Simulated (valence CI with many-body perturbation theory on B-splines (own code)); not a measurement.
# Questions on Rf99+

Level of theory: relativistic CI+MBPT: three valence electrons over a frozen Dirac-Fock core [He], a basis of 11 s, 11 p, 9 d, 7 f, 5 g, 2 h, 1 i functions for each j, with the one-electron correlation potential Σ1, the two-electron term Σ2, the three-electron term Σ3, Breit, model QED; selected CI, second order for the rest (own B-spline code, finite nucleus).

The last digits are not significant, and no measured levels were compared; by estimate large intervals hold to a few tenths of a per cent, small ones and those within an open d or f shell to about a per cent.

Levels are named by their leading jj configuration (3d3/2^4 stands for four electrons in 3d with j = 3/2), which in mixed levels can hold well under half, so a name can repeat and another be missing.

Rates and lifetimes use the calculated energies. Strong lines usually hold to 10 to 20 %, long lifetimes can be off by a factor of two.

(1) What is the ground level?

(2) How well does LS coupling describe the low levels?

(3) Name the longest-lived excited levels whose lifetime is computed, and their main decay.

(4) What are the static dipole polarisabilities of the lowest levels?

(5) Where does the other parity begin?

(6) Among levels below 35046 eV, which E1 lines absorb most strongly from the ground level?

(7) What is the ionisation energy?

Results:

(1) (2s^2 2p1/2) J=1/2, composition 100 % 2s2 2p 2P°, g = 0.550.

(2) Among the lowest 20 levels the leading LS term, summed over configurations, holds 76 % on average. For single configurations the figures are 75 % in LS and 100 % in jj coupling. Terms mix most in the J = 1/2 level at 498 eV, where the leading one holds 46 %.

(3) (2s 2p1/2^2) J=1/2 at 498 eV lives 16.9 ps, mostly by E1 to (2s^2 2p1/2) J=1/2; (2s 2p1/2 2p3/2) J=5/2 at 8008 eV lives 11.8 ps, mostly by E2 to (2s 2p1/2^2) J=1/2.

(4) (2s^2 2p1/2) J=1/2 2.36e-05 bohr³, of which the core gives 3.60e-08.

(5) At (2s 2p1/2^2) J=1/2, 498 eV.

(6) to (2s^2 3d3/2) J=3/2 at 0.04510 nm, f = 0.432; to (2s 2p1/2 2p3/2) J=3/2 at 0.1523 nm, f = 0.340; to (2s 2p1/2 3p1/2) J=3/2 at 0.04866 nm, f = 0.184.

(7) 43378 eV; NIST lists 43400 ± 500 eV (theoretical).

Cost: the calculation behind this took 94 s of wall time on one thread of Intel Xeon Platinum 8488C (Sapphire Rapids). The host was shared with other jobs, which can slow a run.
